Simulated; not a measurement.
The numbers below are computed, except where a source is named.
Exchange energies: the exact (Fock) value of the Kohn-Sham orbitals and density-functional approximations, as 100 (|E| - |E exact|)/|E exact|, negative where the magnitude is too small. Species: O4+ [He] 2s2; No+ [Rn] 5f14 7s1; K [Ar] 4s1; Rh4+ [Kr] 4d5. Code: a radial shooting solver on a logarithmic mesh with Libxc functionals. Model: non-relativistic Kohn-Sham, PBE, spin-polarised, spherical densities, point nucleus. Every spin shell is full or empty, so the densities are truly spherical. Functionals are evaluated on that one density, not self-consistently.

functional            O4+       No+         K      Rh4+
exact (hartree)  -5.94578  -511.626  -32.6482  -132.618
LDA                -12.69     -3.36     -7.49     -5.15
PBEsol              -5.21     -1.58     -3.33     -2.41
revPBE              +0.27     -0.22     -0.17     -0.32
RPBE                +0.60     -0.19     -0.04     -0.26
PW86                +0.75     -0.43     +0.42     -0.18
WC                  -2.97     -0.52     -1.48     -0.96
G96                 -0.11     +0.52     +0.09     +0.29
EV93                +4.54     -0.53     +0.92     -0.24
APBE                +0.63     +0.24     +0.56     +0.29
revTPSS             +0.31     -0.85     -0.54     -0.93
SCAN                -0.36     +0.02     +0.29     +0.18
r2SCAN              -0.44     -0.21     +0.01     -0.10
Tao-Mo              +0.68     -0.79     -0.22     -0.81
MVS                 -0.63     +0.05     -0.19     +0.04

Time and hardware: 4 timed runs behind this needed 0.08 to 0.36 s of wall time each, on one thread (processor not recorded).
